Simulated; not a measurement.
Os3+, 73 electrons, occupied as [Kr] 4d10 4f14 5s1.5 5p6 5d5 6d0.5 (fractional occupations, a model configuration).

Method: scalar-relativistic Kohn-Sham, PW91, spin-unpolarised, spherical densities, finite nucleus; Fermi nuclear charge, rms radius 5.4126 fm; computed with a radial shooting solver on a logarithmic mesh with Libxc functionals.

Energy parts (hartree):
total: -17248.3396
kinetic: 19109.3513
electron-nucleus: -42641.6296
Hartree: 6622.5471
exchange-correlation: -338.6085

Orbitals (lengths in bohr, moments of r in powers of bohr; <r^-3> diverges for s and p1/2):
| orbital | occ. | eigenvalue (hartree) | <r^2> | <r^4> | <1/r> | <r^-3> |
|---|---|---|---|---|---|---|
| 1s | 2 | -2715.404 | 0.0004335 | 5.123e-07 | 90.42 | - |
| 2s | 2 | -474.0810 | 0.006643 | 0.00007626 | 21.17 | - |
| 2p | 6 | -413.1184 | 0.005531 | 0.00006061 | 19.06 | 21900 |
| 3s | 2 | -111.3714 | 0.04299 | 0.002784 | 7.845 | - |
| 3p | 6 | -93.46201 | 0.04388 | 0.003018 | 7.212 | 4935 |
| 3d | 10 | -73.41717 | 0.03636 | 0.002326 | 6.804 | 626.0 |
| 4s | 2 | -24.57579 | 0.2105 | 0.06414 | 3.345 | - |
| 4p | 6 | -18.69901 | 0.2399 | 0.08552 | 3.033 | 1163 |
| 4d | 10 | -11.39216 | 0.2765 | 0.1224 | 2.707 | 127.4 |
| 5s | 1.5 | -4.68671 | 1.119 | 1.816 | 1.345 | - |
| 4f | 14 | -3.27000 | 0.3776 | 0.3095 | 2.246 | 23.04 |
| 5p | 6 | -3.16803 | 1.490 | 3.327 | 1.147 | 186.8 |
| 5d | 5 | -1.42783 | 2.803 | 12.96 | 0.8271 | 12.18 |
| 6s | 0 | -1.20271 | 6.425 | 59.26 | 0.5342 | - |
| 6p | 0 | -0.87741 | 9.494 | 130.0 | 0.4362 | 27.80 |
| 6d | 0.5 | -0.52431 | 19.63 | 551.9 | 0.3059 | 1.851 |

The highest occupied level is 6d at -14.267 eV. The configuration is held as typed, so some empty levels lie below it. The electron density at the nucleus is 1.789e+06 e/bohr^3 (large components only). Summed over all electrons, <r^2> = 45.12 bohr^2, which gives a Langevin (diamagnetic) susceptibility term of -35.7 x 10^-6 cm^3/mol.

Cost: the calculation behind this took 0.18 s of wall time on one thread (processor not recorded).
